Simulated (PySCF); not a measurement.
C₂F₃, SMILES F[C]=C(F)F (connectivity only; charge and spin as stated), charge +1, multiplicity 1. Heavy atoms are numbered as in [F:1][C:2]=[C:3]([F:4])[F:5].

Geometry: B3LYP-D3(BJ)/def2-SVP. The spin state was assumed, not searched. The isomer is the one that the SMILES or the coordinates give; other isomers of the formula were not compared.

Calculation: PySCF with CAM-B3LYP/def2-TZVPD.

Mulliken values depend strongly on the basis, most of all with diffuse functions as here. ESP charges are fitted to the potential on shells at 1.4 to 2.0 van der Waals radii. Atomic charges (e), one atom of each kind:

```csv
atom,Mulliken,meta-Löwdin,IAO,ESP fit
F1,0.04,0.04,0.01,___
C2,0.34,0.42,0.45,___
C3,0.70,0.69,0.73,___
F4,-0.04,-0.08,-0.10,___
```

Question: Some entries are withheld; supply them. (An estimate is asked for; the answer gives what the named calculation found.)

Answer: 
- F1, ESP fit: 0.24
- C2, ESP fit: 0.14
- C3, ESP fit: 0.53
- F4, ESP fit: 0.04
